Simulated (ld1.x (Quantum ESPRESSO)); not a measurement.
**Reading a pseudo-wave (lawrencium)**

Columns: radius, all-electron u(r) and pseudo u(r) of the 6s shell (level -71.22 eV) of lawrencium in the configuration [Xe] 4f14 5d10 5f14 6s2 6p6 6d1 7s2 7p0; LDA (PZ), scalar-relativistic, PAW scheme, ld1.x (Quantum ESPRESSO) 7.5.

| r (bohr) | all-electron | pseudo |
| --- | --- | --- |
| 0.205 | -0.4404 | -0.4836 |
| 0.410 | 0.6013 | -0.8899 |
| 0.615 | 0.0425 | -1.1603 |
| 0.820 | -0.8116 | -1.2681 |
| 1.025 | -1.1174 | -1.2226 |
| 1.230 | -1.0487 | -1.0633 |
| 1.435 | -0.8425 | -0.8464 |
| 1.640 | -0.6243 | -0.6265 |
| 1.845 | -0.4413 | -0.4414 |
| 2.050 | -0.3026 | -0.3026 |
| 2.255 | -0.2034 | -0.2034 |
| 2.460 | -0.1348 | -0.1348 |
| 2.665 | -0.0885 | -0.0885 |
| 2.870 | -0.0576 | -0.0576 |
| 3.075 | -0.0373 | -0.0373 |
| 3.280 | -0.0240 | -0.0240 |
| 3.485 | -0.0154 | -0.0154 |
| 3.690 | -0.0099 | -0.0099 |
| 3.895 | -0.0063 | -0.0063 |
| 4.100 | -0.0040 | -0.0040 |
| 4.305 | -0.0026 | -0.0026 |
| 4.510 | -0.0016 | -0.0016 |
| 4.715 | -0.0010 | -0.0010 |
| 4.920 | -0.0007 | -0.0007 |
| 5.125 | -0.0004 | -0.0004 |
| 5.330 | -0.0003 | -0.0003 |

How many radial nodes do the two functions have?

The all-electron 6s function has n − l − 1 = 5 (the table is too coarse to show those close to the nucleus); the pseudo-wave has 0, since the states of the same l below it are removed with the core.

At about which radius was the pseudo-wave matched?

1.95 bohr, where the columns begin to agree (steps of 0.20 bohr).

Is the pseudo-wave norm-conserving?

No, it belongs to a PAW set: the norm inside the radius is not constrained, and the difference is carried by the augmentation charge.

Cost: the calculation behind this took 2.2 s of wall time on one thread (processor not recorded).
